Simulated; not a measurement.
Ac43+, 46 electrons, occupied as [Kr] 4d10 (the NIST ground configuration). Calculated with a radial shooting solver on a logarithmic mesh with Libxc functionals: Dirac Kohn-Sham, relativistic LDA (MacDonald-Vosko exchange, VWN5 correlation), spin-unpolarised, spherical densities, finite nucleus; Fermi nuclear charge, rms radius 5.6697 fm.

Unscreened Slater integrals over Kohn-Sham orbitals (eV). Large and small components are both included.

integral,value
"F0(4d5/2,4d5/2)",72.232
"F2(4d5/2,4d5/2)",36.699
"F4(4d5/2,4d5/2)",24.974
"F0(4d5/2,4d3/2)",73.052
"F2(4d5/2,4d3/2)",37.016
"G2(4d5/2,4d3/2)",36.734
"G4(4d5/2,4d3/2)",25.008
"F0(4d5/2,4p3/2)",71.684
"F2(4d5/2,4p3/2)",36.534
"G1(4d5/2,4p3/2)",44.986
"G3(4d5/2,4p3/2)",28.910
"F0(4d5/2,4p1/2)",74.667
"G3(4d5/2,4p1/2)",30.161
"F0(4d3/2,4d3/2)",73.915
"F2(4d3/2,4d3/2)",37.408
"F0(4d3/2,4p3/2)",72.470
"F2(4d3/2,4p3/2)",36.760
"G1(4d3/2,4p3/2)",44.568
"G3(4d3/2,4p3/2)",28.745
"F0(4d3/2,4p1/2)",75.600
"G1(4d3/2,4p1/2)",48.521
"F0(4p3/2,4p3/2)",71.373
"F2(4p3/2,4p3/2)",36.975
"F0(4p3/2,4p1/2)",74.221
"G2(4p3/2,4p1/2)",36.650
"F0(4p1/2,4p1/2)",77.650

Time and hardware: the calculation behind this took 0.09 s of wall time on one thread (processor not recorded).
